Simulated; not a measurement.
Problem. Neutral americium, 95 electrons, occupied as [Rn] 5f7 7s1 7p1 (not the ground configuration). Method: Dirac Kohn-Sham, PBEsol, spin-unpolarised, spherical densities, finite nucleus; open shells are shared between the two j in proportion to 2j + 1; Fermi nuclear charge, rms radius 5.9048 fm; computed with a radial shooting solver on a logarithmic mesh with Libxc functionals. Some entries of the table are withheld. Estimate them.

| orbital | occ. | eigenvalue (hartree) | r(max) (bohr) | <1/r> (bohr^-1) |
|---|---|---|---|---|
| 1s1/2 | 2 | -4595.115 | 0.007667 | 129.7 |
| 2s1/2 | 2 | -868.8699 | 0.04624 | 33.05 |
| 2p1/2 | 2 | -839.9003 | 0.03266 | 33.07 |
| 2p3/2 | 4 | -674.8300 | 0.04199 | 23.65 |
| 3s1/2 | 2 | -221.5960 | 0.1307 | 11.99 |
| 3p1/2 | 2 | (1) | (2) | 11.91 |
| 3p3/2 | 4 | (3) | (4) | 9.415 |
| 3d3/2 | 4 | -148.2939 | 0.1067 | (5) |
| 3d5/2 | 6 | -140.6506 | 0.1115 | (6) |
| 4s1/2 | 2 | -57.49853 | 0.2904 | 5.145 |
| 4p1/2 | 2 | -51.32738 | 0.2858 | 5.040 |
| 4p3/2 | 4 | -41.16336 | 0.3213 | 4.182 |
| 4d3/2 | 4 | -31.29514 | 0.3085 | 4.006 |
| 4d5/2 | 6 | -29.44492 | 0.3185 | 3.835 |
| 4f5/2 | 6 | (7) | 0.2687 | 3.581 |
| 4f7/2 | 8 | (8) | 0.2731 | 3.517 |
| 5s1/2 | 2 | -12.94200 | 0.5979 | 2.308 |
| 5p1/2 | 2 | -10.47646 | 0.6128 | 2.198 |
| 5p3/2 | 4 | -7.97171 | 0.6854 | 1.875 |
| 5d3/2 | 4 | -4.34418 | 0.7345 | 1.653 |
| 5d5/2 | 6 | -3.97133 | 0.7580 | 1.587 |
| 6s1/2 | 2 | -1.91321 | 1.268 | 0.9627 |
| 6p1/2 | 2 | -1.19842 | 1.381 | (9) |
| 6p3/2 | 4 | -0.80782 | 1.589 | (10) |
| 7s1/2 | 1 | -0.17837 | (11) | 0.3159 |
| 5f5/2 | 3 | -0.17136 | 0.9491 | 1.028 |
| 5f7/2 | 4 | -0.12877 | 0.9693 | 0.9914 |
| 7p1/2 | 0.333333 | -0.07823 | 4.404 | 0.2346 |
| 7p3/2 | 0.666667 | -0.05566 | 5.202 | 0.1986 |

Solution. 
(1) 3p1/2 eigenvalue (hartree): -208.1426
(2) 3p1/2 r(max) (bohr): 0.1207
(3) 3p3/2 eigenvalue (hartree): -169.7914
(4) 3p3/2 r(max) (bohr): 0.1391
(5) 3d3/2 <1/r> (bohr^-1): 9.320
(6) 3d5/2 <1/r> (bohr^-1): 8.833
(7) 4f5/2 eigenvalue (hartree): -16.45119
(8) 4f7/2 eigenvalue (hartree): -15.95567
(9) 6p1/2 <1/r> (bohr^-1): 0.8498
(10) 6p3/2 <1/r> (bohr^-1): 0.7094
(11) 7s1/2 r(max) (bohr): 3.361

Time and hardware: the calculation behind this took 0.31 s of wall time on one thread (processor not recorded).
